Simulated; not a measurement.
Born–Oppenheimer molecular dynamics of CH6AlClO (10 atoms, charge 0, multiplicity 1). It starts from a rough guess of a transition structure, not a stationary point.

The calculation used an electronic-structure code, UKS PBE0/STO-3G.

```
ensemble                      : NVE (velocity Verlet)
time step                     : 0.5 fs
steps asked                   : 150
starting velocities drawn for : 300 K
seed                          : 43623
```

First frame:

```xyz
10
Properties=species:S:1:pos:R:3
Al -1.862 -0.139 -0.169
Cl -0.912 -2.495 0.393
H -2.268 0.011 -1.641
H -2.686 0.470 0.968
H 0.151 -1.104 0.289
O 0.274 0.152 0.139
C 1.571 0.668 0.026
H 2.006 0.408 -0.943
H 2.204 0.274 0.825
H 1.522 1.755 0.114
```

Problem. How far do the bonds stretch over the last three quarters of this one trajectory? (Pairs bonded in most of those frames.)

Solution. 
```
   bond  mean (Å)  spread (Å)  shortest  longest
Al1–Cl2     2.177       0.114      1.99     2.34
 Al1–H3     1.498       0.029      1.45     1.55
 Al1–H4     1.496       0.043      1.44     1.57
 Al1–O6     2.012       0.238      1.68     2.32
  H5–O6     1.055       0.088      0.92     1.25
  O6–C7     1.461       0.061      1.34     1.56
  C7–H8     1.108       0.008      1.09     1.12
  C7–H9     1.110       0.027      1.06     1.16
 C7–H10     1.107       0.027      1.07     1.15
```

Mean temperature of the second half: 1583 K. The conserved energy stayed within 1.3 meV per atom of its start (net change -0.12 meV per atom), so the integration is sound. The system heated up, since it started high on the potential surface and ran downhill. A run of 0.075 ps of so small a system gives no equilibrium averages. The orbitals stay closed-shell, which can raise the energy where a bond breaks towards radicals; this wasn't checked here. Limits of this set-up: minimal basis.

Run time: 6.9 min on 1 thread of Arm Neoverse V1, on a shared host, peak memory 0.12 GiB.
